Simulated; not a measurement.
Relaxation of a periodic cell of 32 atoms, NaH₂₀ClO₁₀ (contents 10 H2O + 1 Na + 1 Cl, density as packed 0.89 g/cm³ with natural masses), to a largest force component of 0.3 eV/Å in at most 15 steps.

Theory: DFT r2SCAN-D3(BJ), scalar-relativistic, plane waves, PAW. Settings: accuracy low, cutoff 500 eV, k mesh 1x1x1, fermi-dirac smearing 0.02 eV, no spin polarisation.

```xyz
32
Lattice="7.6472 0.0000 0.0000 0.0000 7.6472 0.0000 0.0000 0.0000 7.6472" Properties=species:S:1:pos:R:3
O 3.379 5.748 1.993
H 2.799 6.477 1.730
H 3.448 5.203 1.195
O 1.160 4.648 0.593
H 1.946 5.142 0.316
H 0.432 5.272 0.460
O 3.696 2.253 5.149
H 3.277 3.033 4.758
H 3.299 1.510 4.672
O 7.259 3.520 5.239
H 7.500 4.325 4.756
H 6.400 3.271 4.867
O 6.645 1.823 0.716
H 6.831 2.771 0.782
H 6.909 1.595 -0.187
O 6.508 5.516 2.669
H 6.854 5.827 1.820
H 6.213 4.612 2.484
O 6.340 7.082 7.226
H 6.286 7.846 6.633
H 6.372 6.322 6.625
O 2.875 6.520 4.589
H 2.963 7.450 4.847
H 2.084 6.220 5.061
O 1.001 0.258 5.897
H 0.240 0.506 5.352
H 1.394 1.106 6.151
O 4.166 2.337 0.656
H 4.561 2.834 -0.075
H 4.374 1.413 0.451
Na 1.320 2.028 2.858
Cl 5.337 0.208 3.257
```

Q: Where does it end, and by what steps?

A: It did not converge within its limit. Limits of this set-up: coarse k mesh, low accuracy level. After 14 steps the energy has fallen by 7.499 eV; H17 moved furthest, 1.64 Å. Joined: O4–Na31, O7–Na31, O10–Na31, O13–Na31, O28–Na31.

```tsv
step	energy less start (eV)	largest force component (eV/Å)	accepted
0	0.0000	1.434	yes
1	-1.2305	1.298	yes
2	-2.0353	2.874	yes
3	-3.0955	2.952	yes
4	-4.0978	2.213	yes
5	-4.8554	1.802	yes
6	-5.4366	1.793	yes
7	-5.8376	1.608	yes
8	-6.2729	1.268	yes
9	-6.5728	1.182	yes
10	-6.8612	1.204	yes
11	-7.0847	0.819	yes
12	-7.2544	1.689	yes
13	-7.4122	0.691	yes
14	-7.4994	0.349	yes
```

```xyz
32
Lattice="7.6472 0.0000 0.0000 0.0000 7.6472 0.0000 0.0000 0.0000 7.6472" Properties=species:S:1:pos:R:3
O 3.696 5.644 1.695
H 3.387 6.188 2.447
H 4.046 6.247 1.010
O 1.125 4.502 1.267
H 1.954 5.020 1.286
H 0.434 5.060 1.661
O 2.835 2.402 4.351
H 2.969 3.303 4.667
H 3.712 1.970 4.405
O 7.508 3.101 3.885
H 7.063 3.929 3.619
H 6.786 2.479 4.080
O 7.841 1.888 0.470
H 7.916 2.808 0.184
H 8.086 1.371 -0.320
O 6.375 5.449 2.829
H 6.304 6.301 3.287
H 5.504 5.347 2.395
O 5.301 6.689 7.286
H 5.324 7.425 6.647
H 5.724 5.974 6.792
O 2.962 6.571 4.202
H 3.741 7.101 4.448
H 2.227 6.984 4.687
O 0.976 0.634 5.641
H 0.087 0.655 5.246
H 1.444 1.392 5.247
O 3.492 1.617 1.270
H 3.650 1.838 0.347
H 4.371 1.626 1.670
Na 1.525 2.437 2.353
Cl 5.502 0.723 4.492
```

Time of the run: 4.6 min on 1 thread of Arm Neoverse V2, with other jobs on the host, peak memory 0.85 GiB.
